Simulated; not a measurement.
The numbers below are computed, except where a source is named.
All-electron atom: Hs7+ in [Rn] 5f14 6d1. Level of theory: non-relativistic Kohn-Sham, TPSS, spin-polarised, spherical densities, point nucleus; open shells are filled with parallel spins first (spin-orbit coupling, left out, can overturn this in heavy ions); meta-GGA in the generalised Kohn-Sham scheme; relativity is left out, which matters for an element this heavy (a radial shooting solver on a logarithmic mesh with Libxc functionals).

Unscreened Slater integrals over Kohn-Sham orbitals (hartree). They are taken over the spin-up orbitals. Empty in this configuration: 7s.

\begin{tabular}{lr}
integral & value \\ \hline
F0(6d,6d) & 0.57174 \\
F2(6d,6d) & 0.31555 \\
F4(6d,6d) & 0.21673 \\
F0(6d,6p) & 0.61658 \\
F2(6d,6p) & 0.33123 \\
G1(6d,6p) & 0.40429 \\
G3(6d,6p) & 0.25810 \\
F0(6d,5f) & 0.69732 \\
F2(6d,5f) & 0.22382 \\
F4(6d,5f) & 0.11463 \\
G1(6d,5f) & 0.074188 \\
G3(6d,5f) & 0.069876 \\
G5(6d,5f) & 0.057356 \\
F0(6d,6s) & 0.63214 \\
G2(6d,6s) & 0.29711 \\
F0(6d,7s) & 0.42889 \\
G2(6d,7s) & 0.074802 \\
F0(6p,6p) & 0.67927 \\
F2(6p,6p) & 0.37780 \\
F0(6p,5f) & 0.80439 \\
F2(6p,5f) & 0.30455 \\
G2(6p,5f) & 0.12317 \\
G4(6p,5f) & 0.10278 \\
F0(6p,6s) & 0.70245 \\
G1(6p,6s) & 0.49286 \\
F0(6p,7s) & 0.44388 \\
G1(6p,7s) & 0.039551 \\
F0(5f,5f) & 1.1930 \\
F2(5f,5f) & 0.61023 \\
F4(5f,5f) & 0.40713 \\
F6(5f,5f) & 0.30264 \\
F0(5f,6s) & 0.85105 \\
G3(5f,6s) & 0.13748 \\
F0(5f,7s) & 0.47725 \\
G3(5f,7s) & 0.023342 \\
F0(6s,6s) & 0.72916 \\
F0(6s,7s) & 0.44926 \\
G0(6s,7s) & 0.025949 \\
F0(7s,7s) & 0.37213 \\
\end{tabular}

Derived for the open shells (J is the average intra-shell exchange parameter used in DFT+U). 6d: Racah B = F2/49 - 5 F4/441 = 0.003983 hartree, C = 35 F4/441 = 0.01720 hartree, C/B = 4.32, F4/F2 = 0.687, J = (F2 + F4)/14 = 0.03802 hartree.

Time and hardware: the calculation behind this took 0.3 s of wall time on one thread (processor not recorded).
